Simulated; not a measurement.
Geometry (Å), basis def2-TZVPD:
```xyz
2

Li     0.00000     0.00000    -2.02545
Cl     0.00000     0.00000     0.35743
```

Output of a run of the program:

```
WARN dft: RAYON_NUM_THREADS=1 ignored (pool sized by the plan → 1); use --threads N
Functional definition: PBE-QIDH
integrals: 0.02 GiB planned
455 factors; integrals over basis functions are off by at most 7.6e-4 eV
mean field: 0.17 GiB planned
mean field evaluation 1: about -12710.1108 eV, gradient 1.7e1 eV
mean field evaluation 2: about -12710.1357 eV, gradient 1.6e1 eV
mean field evaluation 4: about -12711.2944 eV, gradient 7.3e-1 eV
mean field evaluation 8: about -12711.3036 eV, gradient 3.7e-2 eV
mean field evaluation 16: about -12711.3037 eV, gradient 2.5e-5 eV
mean field -12711.30366656 eV, -467.1317937151 hartree, gradient 6.0e-6 eV, S^2 0.757104; 2 other end points of the search recorded, 0 dependent functions left out
6 core orbitals not correlated
reference -12711.30367531 eV, -467.1317940367 hartree; 4, 3 occupied and 53, 54 virtual orbitals, 455 factors
second order -4.80524789 eV of doubles, -0.00000000 eV of singles
Total energy: -12712.90542461 eV, -467.1906572376 hartree
```

Question: Write an input that produces this run.

Answer: Several could match; the one computed here: 
Input:
```yaml
crystal:
  periodic: [false, false, false]
  atoms:
    - {symbol: Li, position_ang: [-0.00000000, -0.00000000, -2.02545249]}
    - {symbol: Cl, position_ang: [0.00000000, 0.00000000, 0.35743279]}
basis:
  gaussian:
    orbitals: def2-TZVPD
hamiltonian:
  xc: {name: PBE-QIDH}
total_charge: 1
magnetization: {spin_polarized: true, initial_magnetization: 1}
correlation: {electrons: outside_noble_gas}
```
